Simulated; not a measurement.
The numbers below are computed, except where a source is named.
Species: Cf13+. Configuration: [Hg] 5f3 6p2. Level of theory: Dirac Kohn-Sham, PBE, spin-unpolarised, spherical densities, finite nucleus; open shells fill j = l - 1/2 first; Fermi nuclear charge, rms radius 5.84 fm (estimated from 0.836 A^(1/3) + 0.57 fm) (a radial shooting solver on a logarithmic mesh with Libxc functionals).

Unscreened Slater integrals over Kohn-Sham orbitals (eV). Large and small components are both included. Empty in this configuration: 5f7/2.

F0(5f5/2,5f5/2): 27.219
F2(5f5/2,5f5/2): 14.135
F4(5f5/2,5f5/2): 9.4972
F0(5f5/2,6p1/2): 22.518
G2(5f5/2,6p1/2): 6.2285
F0(5f5/2,6s1/2): 23.387
G3(5f5/2,6s1/2): 6.2960
F0(5f5/2,5d5/2): 29.411
F2(5f5/2,5d5/2): 15.079
F4(5f5/2,5d5/2): 10.110
G1(5f5/2,5d5/2): 18.646
G3(5f5/2,5d5/2): 11.765
G5(5f5/2,5d5/2): 8.4939
F0(5f5/2,5f7/2): 27.035
F2(5f5/2,5f7/2): 14.044
F4(5f5/2,5f7/2): 9.4369
G2(5f5/2,5f7/2): 14.019
G4(5f5/2,5f7/2): 9.4224
G6(5f5/2,5f7/2): 7.0260
F0(6p1/2,6p1/2): 20.180
F0(6p1/2,6s1/2): 20.715
G1(6p1/2,6s1/2): 14.425
F0(6p1/2,5d5/2): 23.539
G3(6p1/2,5d5/2): 3.3984
F0(6p1/2,5f7/2): 22.431
G4(6p1/2,5f7/2): 4.9914
F0(6s1/2,6s1/2): 21.316
F0(6s1/2,5d5/2): 24.549
G2(6s1/2,5d5/2): 4.5255
F0(6s1/2,5f7/2): 23.288
G3(6s1/2,5f7/2): 6.4493
F0(5d5/2,5d5/2): 32.339
F2(5d5/2,5d5/2): 17.185
F4(5d5/2,5d5/2): 11.791
F0(5d5/2,5f7/2): 29.170
F2(5d5/2,5f7/2): 14.900
F4(5d5/2,5f7/2): 9.9711
G1(5d5/2,5f7/2): 18.378
G3(5d5/2,5f7/2): 11.586
G5(5d5/2,5f7/2): 8.3637
F0(5f7/2,5f7/2): 26.856
F2(5f7/2,5f7/2): 13.962
F4(5f7/2,5f7/2): 9.3839
F6(5f7/2,5f7/2): 6.9977

The calculation behind this took 0.18 s on one thread (processor not recorded).
